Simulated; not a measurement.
Q: Charge is removed step by step from the 6p down level of the californium ion Cf+, starting from [Hg] 5f10 6p(up 3, down 3) 7s1. Method: scalar-relativistic Kohn-Sham, PBEsol, spin-polarised, spherical densities, point nucleus; open shells are filled with parallel spins first (spin-orbit coupling, left out, can overturn this in heavy ions); computed with a radial shooting solver on a logarithmic mesh with Libxc functionals. At the starting occupation the eigenvalue is -29.895 eV. Estimate the energy to remove one whole electron from this level, the eigenvalue at the end, and how far E(n) bends from a straight line.

A: Delta-SCF 35.207 eV; final eigenvalue -40.776 eV; the deviation from the straight line is -1.361 eV at 0.5 electron removed, the largest on the grid computed. Slater's transition state (half an electron removed) gives 35.227 eV. Integrating minus the eigenvalue over the occupation (Janak's theorem) gives 35.263 eV. In this scalar-relativistic scheme the density is built from large components alone, so the theorem holds only approximately. The mean slope of the eigenvalue, de/dn, is 10.9 eV per electron.

Time and hardware: 5 timed runs behind this took 0.53 to 0.55 s of wall time each (median 0.53 s), on one thread (processor not recorded).
